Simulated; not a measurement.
Reactions of `[SiH3]NC[SiH2]Cl`.

Program: an electronic-structure code. Geometries: PBE0-D4/def2-TZVP. ΔE: electronic, gas phase. CCSD(T)/CBS is the MP2 limit (def2-TZVPP, def2-QZVPP) plus CCSD(T) − MP2 in def2-TZVPP, frozen cores. This one scheme is used for every species. DFT in def2-TZVPP. Open shells (•) are unrestricted, without spin–orbit coupling. Each species was taken in one conformer, which may not be the lowest.

| reaction | MP2/CBS(def2) (eV) | PBE0-D4 (eV) | B2PLYP (eV) | CCSD/CBS(def2) (eV) |
| --- | --- | --- | --- | --- |
| `[SiH3]NC[SiH2]Cl` → `[CH2][SiH2]Cl`• + `[NH][SiH3]`• | 4.29 | 3.84 | 3.72 | 3.80 |
| `[SiH3]NC[SiH2]Cl` + `OB[SiH3]` → `[SiH3]BO[SiH3]` + `NC[SiH2]Cl` | -0.39 | -0.34 | -0.40 | -0.42 |
| `[SiH3]NC[SiH2]Cl` → `NC([SiH3])[SiH2]Cl` | 0.54 | 0.47 | 0.59 | 0.56 |
| `[SiH3]NC[SiH2]Cl` + `CN[SiH2]Cl` → `CN([SiH2]Cl)[SiH2]Cl` + `CN[SiH3]` | -0.79 | -0.69 | -0.72 | -0.75 |
| `[SiH3]NC[SiH2]Cl` + H₂O → `OC[SiH2]Cl` + `N[SiH3]` | 0.32 | 0.23 | 0.18 | 0.25 |
| `[SiH3]NC[SiH2]Cl` + `O[Si](O)(F)S` → `O[Si](O)(F)[SiH2]Cl` + `[SiH3]NCS` | 1.23 | 1.07 | 1.14 | 1.16 |
| `[SiH3]NC[SiH2]Cl` + `O[Si](F)(F)F` → `F[Si](F)(F)O[SiH3]` + `NC[SiH2]Cl` | -0.62 | -0.58 | -0.65 | -0.67 |
| `[SiH3]NC[SiH2]Cl` + `CCSS` → `CCSS[SiH3]` + `NC[SiH2]Cl` | -0.19 | -0.21 | -0.11 | -0.14 |
| `[SiH3]NC[SiH2]Cl` + `CC1=CO1` → `[SiH3]C1=CO1` + `CNC[SiH2]Cl` | 0.59 | 0.72 | 0.74 | 0.72 |
| `[SiH3]NC[SiH2]Cl` + `C[SiH](N)Cl` → `C[SiH](Cl)N[SiH2]Cl` + `CN[SiH3]` | -0.80 | -0.73 | -0.77 | -0.79 |

(1) Give the CCSD(T)/CBS values in the same order. (Estimate.)

Largest T1 diagnostic: 0.029, for `CC1=CO1`, so its coupled-cluster energy is less sure.

## Answers

(1) The program gave: 3.94, -0.40, 0.52, -0.76, 0.27, 1.15, -0.64, -0.17, 0.70, -0.78 eV.

Wall-clock times of runs on species here (3 to 13 atoms): PBE0-D4/def2-TZVPP single point (25 runs), 0.2 to 12 s each on 2 to 4 threads, plus one NVIDIA H100 GPU for 2 of the runs; PBE0-D4/def2-TZVP vibrational analysis (20 runs), 0.8 s to 9.5 min each on 2 to 4 threads, plus one NVIDIA H100 GPU for one of the runs. They ran on various AMD EPYC, Arm Neoverse and Intel Xeon processors (where recorded). Some hosts and some GPUs were shared with other jobs. The program was a development build.
